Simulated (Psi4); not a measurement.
ClO, charge +1, triplet, at a GFN2-xTB geometry (a state made from the parent by changing its charge; the spin is typed, not shown lowest).

Here is a job for Psi4.
```
memory 2 GB

molecule {
1 3
Cl   -0.00000000   -0.00000000   -0.46314092
O     0.00000000    0.00000000    0.98417445
}

set {
  basis 6-31g**
  reference uhf
  freeze_core true
  mp2_type conv
  scf_type pk
  puream true
  d_convergence 1e-8
}

energy('mp2')
print_variables()
```

Task: What does this run give for the nuclear repulsion energy, total energy, MP2 correlation energy, number of basis functions, SCF-reference <S^2>?

Result: 
| Quantity | Result |
|---|---|
| nuclear repulsion energy | 49.7252 Eh |
| total energy | -534.1196 Eh |
| MP2 correlation energy | -0.2762 Eh |
| number of basis functions | 32 |
| SCF-reference <S^2> | 2.038 |

These values belong to the state on which the SCF converged, which isn't shown to be the lowest.
